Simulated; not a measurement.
Reactions of CH₅ClO₂Si₂ (`O=C([SiH3])[SiH](O)Cl`).

Gas-phase electronic energies from the program, PBE0-D4/def2-TZVP geometries. CCSD(T)/CBS is the MP2 limit (def2-TZVPP, def2-QZVPP) plus CCSD(T) − MP2 in def2-TZVPP, frozen cores. This one scheme is used for every species. Elements past krypton have def2 core potentials. For Ge, Sn outer-core shells are correlated without core-valence functions, which leaves a few kJ/mol of doubt a bond. Scalar relativity is left out up to krypton. One conformer a species, not always the lowest.

Question: Order these by ΔE at CCSD(T)/CBS, lowest first. (An estimate is asked.)
A. `O=C([SiH3])[SiH](O)Cl` + `N=CF` → `F/C=N/[SiH3]` + `O=C[SiH](O)Cl`
B. `O=C([SiH3])[SiH](O)Cl` + `O[Si](O)(F)Cl` → `O[Si](F)(Cl)O[SiH3]` + `O=C[SiH](O)Cl`
C. `O=C([SiH3])[SiH](O)Cl` + `C[SiH](F)F` → `C[SiH](O)Cl` + `O=C([SiH3])[SiH](F)F`
D. `O=C([SiH3])[SiH](O)Cl` + `B[SiH2]N` → `B[SiH2]N[SiH3]` + `O=C[SiH](O)Cl`
E. `O=C([SiH3])[SiH](O)Cl` + `C[SiH2][GeH2][F]` → `C[SiH2][SiH](O)Cl` + `O=[C]([SiH3])[GeH2][F]`
F. `O=C([SiH3])[SiH](O)Cl` + `CBBC` → `CBB(C)[SiH3]` + `O=C[SiH](O)Cl`
G. `O=C([SiH3])[SiH](O)Cl` + `[OH][Sn][Cl]` → `[SiH3][O][Sn][Cl]` + `O=C[SiH](O)Cl`
H. `O=C([SiH3])[SiH](O)Cl` + `CN[SiH2]O` → `O[SiH2]N[SiH](O)Cl` + `CC(=O)[SiH3]`

Answer: H (-1.68 eV), G (-1.34 eV), B (-1.24 eV), D (-0.74 eV), A (-0.65 eV), F (-0.10 eV), C (+0.18 eV), E (+0.27 eV).

Largest T1 diagnostic: 0.017, for `[OH][Sn][Cl]`.

Wall times of runs on species here (4 to 15 atoms): PBE0-D4/def2-TZVPP single point (21 runs), 0.75 to 5 s each on 2 to 4 threads, plus one NVIDIA H100 GPU for 2 of the runs; PBE0-D4/def2-TZVP vibrational analysis (15 runs), 16 s to 3.9 min each on 2 to 4 threads. They ran on various AMD EPYC, Arm Neoverse and Intel Xeon processors (where recorded). Some hosts and some GPUs were shared with other jobs. The program was a development build.
